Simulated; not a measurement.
All-electron atom: W LIV in [Ar] 3d3. Calculated with a radial shooting solver on a logarithmic mesh with Libxc functionals: Dirac Kohn-Sham, PBEsol, spin-unpolarised, spherical densities, point nucleus; open shells fill j = l - 1/2 first.

Normalised radial functions P(r) = r R(r) (large component), r in bohr:

r            3p1/2
0.0009424   0.0331
0.001046    0.0369
0.00117     0.0416
0.001298    0.0466
0.001452    0.0527
0.001611    0.0591
0.001802    0.0671
0.002015    0.0764
0.002236    0.0863
0.002501    0.0985
0.002775    0.1116
0.003104    0.1279
0.003444    0.1454
0.003852    0.1671
0.004274    0.1903
0.004781    0.2192
0.005348    0.2525
0.005934    0.2881
0.006637    0.3320
0.007364    0.3784
0.008237    0.4352
0.00914     0.4948
0.01022     0.5668
0.01134     0.6412
0.01269     0.7294
0.01419     0.8258
0.01575     0.9217
0.01761     1.0303
0.01954     1.1339
0.02186     1.2449
0.02426     1.3432
0.02713     1.4378
0.0301      1.5081
0.03367     1.5561
0.03766     1.5646
0.04179     1.5269
0.04674     1.4265
0.05186     1.2689
0.05801     1.0229
0.06437     0.7213
0.072       0.3214
0.07989    -0.1093
0.08936    -0.6166
0.09995    -1.1389
0.1109     -1.6033
0.124      -2.0405
0.1376     -2.3521
0.154      -2.5529
0.1708     -2.5963
0.1911     -2.4872
0.212      -2.2580
0.2371     -1.9100
0.2652     -1.5071
0.2943     -1.1315
0.3292     -0.7687
0.3653     -0.4962
0.4086     -0.2820
0.4533     -0.1517
0.5071     -0.0693
0.5626     -0.0298
0.6293     -0.0104

3p1/2: eigenvalue -5622.6 eV, 1 radial node at r = 0.0779 bohr, <r> = 0.179 bohr, 90 % of the charge inside 0.268 bohr.

Timing: the calculation behind this needed 0.08 s (wall time) on one thread (processor not recorded).
